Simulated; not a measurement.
Consider the substitution at a C–Si bond: `C=C[SiH2][Si](O)(O)F` + `C=CCO` → `C=CCOC=C` + `O[Si](O)(F)[SiH3]`.

Gas-phase electronic energies from the program, PBE0-D4/def2-TZVP geometries. CBS: MP2 limit from def2 TZ/QZ plus the TZ coupled-cluster correction, frozen cores. Functionals use def2-TZVPP. One conformer a species, not always the lowest.

```tsv
level	ΔE (kcal/mol)
PBE	7.6
HF/def2-TZVPP	8.4
SCS-MP2/def2-TZVPP	10.0
MP2/def2-QZVPP	10.9
```

What does CCSD(T)/CBS give? (Best estimate.)

Computed: +10.6 kcal/mol. The listed levels differ from it by -3.0, -2.2, -0.6, 0.3 kcal/mol.

Largest T1 diagnostic among the species: 0.013.

In def2-TZVPP, CCSD(T) changes the Hartree–Fock value by +1.5 kcal/mol (the triples alone add −0.1 kcal/mol) and MP2 changes it by +2.1 kcal/mol. The D4 term adds +1.2 kcal/mol with B3LYP and +0.7 kcal/mol with PBE0; it sums over pairs of atoms, weighted by their polarisabilities, and B3LYP, whose exchange is more repulsive, gets the larger term. From PBE to PBE0 (25 % exact exchange), in def2-TZVPP and without D4, ΔE moves by +0.7 kcal/mol.

B3LYP here is the variant with VWN-RPA as its local correlation; programs differ in this.

CCSD(T)/CBS has its own doubt, a few kJ/mol and more with outer-core shells, so smaller differences from it don't rank the levels.

Wall-clock times of runs on species here: PBE0-D4/def2-TZVP vibrational analysis (3 runs), 60 s to 2.7 min each. They ran on 4 threads of Arm Neoverse V1 or Intel Xeon Platinum 8581C (where recorded). Some shared hosts; development build.
